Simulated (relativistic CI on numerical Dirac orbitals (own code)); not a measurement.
# Charge states of thorium

These numbers are calculated, not measured: Dirac-Coulomb-Breit CI, orbitals from a KLI potential per configuration, model QED, valence Slater integrals scaled by 0.9 (own radial code, finite nucleus).

Each species is treated in one configuration, given outside its closed core. Radial values are for the open shell of highest l, unscaled and averaged over j; ζ includes the Breit term. Labels give the leading LS character, summed over repeated terms.

```tsv
Ion	Configuration	Its lowest level	LS weight (%)	g_J	g√(J(J+1))	ζ (cm⁻¹)	Next level	E (cm⁻¹)
Th²⁴⁺	4d10.4f14.5s2.5p4	3P_2	70	1.346	3.30	308100	1S_0	40966
Th²⁵⁺	4d10.4f14.5s2.5p3	J = 3/2 (mixed)	47	1.365	2.64	314200	4S°_3/2	440630
Th²⁶⁺	4d10.4f14.5s2.5p2	3P_0	70		0.00	320300	3P_1	454350
Th²⁷⁺	4d10.4f14.5s2.5p	2P°_1/2	100	0.662	0.57	326500	2P°_3/2	489930
Th²⁸⁺	4d10.4f14.5s2	1S_0	100		0.00			
Th²⁹⁺	4d10.4f14.5s	2S_1/2	100	1.999	1.73			
Th³⁰⁺	4d10.4f14	1S_0	100		0.00			
Th³¹⁺	4d10.4f13	2F°_7/2	100	1.138	4.52	22750	2F°_5/2	79847
Th³²⁺	4d10.4f12	3H_6	96	1.155	7.48	23350	3F_4	12246
Th³³⁺	4d10.4f11	4I°_15/2	84	1.173	9.37	23960	J = 9/2 (mixed)	32703
Th³⁴⁺	4d10.4f10	5I_8	63	1.190	10.10	24580	J = 5 (mixed)	43361
Th³⁵⁺	4d10.4f9	J = 15/2 (mixed)	45	1.225	9.78	25210	J = 9/2 (mixed)	28190
Th³⁶⁺	4d10.4f8	J = 6 (mixed)	34	1.312	8.50	25850	J = 4 (mixed)	13466
Th³⁷⁺	4d10.4f7	J = 7/2 (mixed)	28	1.570	6.23	26500	J = 7/2 (mixed)	56303
Th³⁸⁺	4d10.4f6	J = 0 (mixed)	42		0.00	27170	5D_1	64171
Th³⁹⁺	4d10.4f5	J = 5/2 (mixed)	36	0.678	2.01	27850	6H°_7/2	67281
Th⁴⁰⁺	4d10.4f4	5I_4	50	0.734	3.28	28540	J = 2 (mixed)	43913
Th⁴¹⁺	4d10.4f3	4I°_9/2	65	0.799	3.97	29240	J = 3/2 (mixed)	54831
Th⁴²⁺	4d10.4f2	3H_4	81	0.836	3.74	29950	3F_2	32824
Th⁴³⁺	4d10.4f	2F°_5/2	100	0.851	2.52	30680	2F°_7/2	107750
Th⁴⁴⁺	4d10	1S_0	100		0.00			
Th⁴⁵⁺	4d9	2D_5/2	100	1.194	3.53	156400	2D_3/2	391690
Th⁴⁶⁺	4d8	3F_4	85	1.206	5.39	158600	J = 2 (mixed)	34316
Th⁴⁷⁺	4d7	4F_9/2	55	1.214	6.04	160800	J = 3/2 (mixed)	49325
```

Time and hardware: 24 timed runs behind this took 0.07 to 0.19 s of wall time each (median 0.14 s), on one thread (processor not recorded).
